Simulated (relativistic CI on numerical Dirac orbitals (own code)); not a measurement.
**Radial parameters of Cm⁹¹⁺**

These numbers are calculated, not measured: Dirac-Coulomb-Breit CI, KLI orbitals optimised for each configuration, model QED (radiative potential, 1s self-energy scaled to tabulated hydrogen-like ionisation energies), unscaled Slater integrals (own radial code, finite nucleus).

Slater integrals F^k, G^k are unscaled and averaged over j, outside the closed core 1s2; ζ comes from projecting the Hamiltonian with its Breit term on Σ l·s of the shell.

- 2s2.2p: ζ(2p) = 2.7211e+07 cm⁻¹; <r>(2p) = 0.0476, <r^2>(2p) = 0.002806 (bohr units).
- 2s.2p2: F^2(2p,2p) = 1.9196e+06, G^1(2s,2p) = 2.1394e+06, ζ(2p) = 2.7189e+07 cm⁻¹; <r>(2s) = 0.05124, <r^2>(2s) = 0.003173, <r>(2p) = 0.04762, <r^2>(2p) = 0.002807 (bohr units).
- 2p3: F^2(2p,2p) = 1.9181e+06, ζ(2p) = 2.7167e+07 cm⁻¹; <r>(2p) = 0.04765, <r^2>(2p) = 0.002811 (bohr units).

Averages of the first 10 configurations, taken without configuration mixing, which lowers the lowest level and can move excited configurations by several eV; other configurations of the list can lie among them:

```
Configuration  Parity  States  Average energy above the lowest level (eV)
       2s2.2p     odd       6                                      3376.3
       2s.2p2    even      30                                      7140.2
          2p3     odd      20                                     10994.3
       2s2.3s    even       2                                     20150.8
       2s2.3p     odd       6                                     21283.9
       2p2.3s    even      30                                     27686.2
       2s2.3d    even      10                                     22068.1
       2p2.3p     odd      90                                     28798.4
       2p2.3d    even     150                                     29584.4
     2s.2p.3s     odd      24                                     23873.3
```

Time and hardware: the calculation behind this took 0.95 s (wall time) on one thread (processor not recorded).
